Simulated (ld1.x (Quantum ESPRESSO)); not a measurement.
# Pseudopotential generation for O (Z = 8): PAW, PBE, scalar-relativistic.

```
Element                 : O
Generator               : ld1.x (Quantum ESPRESSO) 7.5
Type                    : PAW
Functional              : PBE
Relativity              : scalar-relativistic
Frozen core             : [He]
Valence charge          : 6
Reference configuration : 2s2 2p4
Partial waves           : 2s (bound): rcut 0.70, rcutus 0.85 bohr; 2s channel at 1 Ry: rcut 0.70, rcutus 0.85 bohr; 2p (bound): rcut 1.85, rcutus 2.20 bohr; 2p channel at -0.15 Ry: rcut 1.85, rcutus 2.20 bohr; 3d channel at 0.25 Ry: rcut 1.90, rcutus 2.10 bohr; 3d channel at 3.05 Ry: rcut 1.90, rcutus 2.10 bohr
Local potential         : all-electron potential smoothed inside 2.15 bohr (lloc = -2)
Core correction         : a·sin(br)/r model core, default radius (ld1.x builds one for every PAW set, though the input has nlcc=.false.)
Augmentation charge     : BG, radius 0.70 bohr
```

All-electron outer shells of the reference configuration (PBE, scalar-relativistic, ld1.x):

```
shell  level (eV)  outermost node (bohr)  outermost maximum (bohr)
   1s     -514.70                      –                      0.13
   2s      -23.96                   0.28                      0.87
   2p       -9.03                      –                      0.82
```

Results:

* Cutoffs needed: 30 Ry and 50 Ry (the cutoffs (Ry, on a coarse ladder) from which the occupation-weighted sum of valence levels, in a spherical-Bessel basis at the reference potential, stays within 10 and 1 mRy of its value at 400 Ry)
* Ghost test: no extra level below or beside the all-electron valence levels (s, p, d, f tested) (spherical-Bessel basis up to 400 Ry, 20 bohr box)
* Configuration tests: test run stopped at test 3 of 7 (negative rho)
* Lowest eigenvalue of the overlap operator: 0.56 (p channel)

Generation and tests took about 1.6 s on one core of a shared server CPU.
